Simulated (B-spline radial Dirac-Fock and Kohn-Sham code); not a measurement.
These are calculated numbers from an atomic code on a B-spline grid; the model is Dirac-Fock ΔSCF + Breit + QED. No correlation.

Q: Identify the element and charge state from the binding energies below (tabulated ground configuration; the least bound level is included).

```csv
level,binding energy (eV)
L1,34552.9
L2,33673.2
L3,27816.4
M1,13393.5
M2,13030.2
M3,11481.8
"M4,5",10891.4
```

A: Fm⁸⁰⁺: Z = 100 with 20 electrons, [Ar] 3d2.

Q: Identify the element and charge state from the binding energies below (tabulated ground configuration; the least bound level is included).

```
level  binding energy (eV)
    K              87608.1
   L1              19221.7
   L2              18618.9
   L3              16663.8
   M1               7400.7
   M2               7150.8
 M4,5               6285.3
```

A: Hg⁶⁰⁺: Z = 80 with 20 electrons, [Ar] 3d2. The hydrogen-like estimate √(E/Ry) = 80.2 for the K level lies 0.2 above Z (screening lowers it, relativity raises it); the outermost level, at 6285.3 eV, fixes the charge.
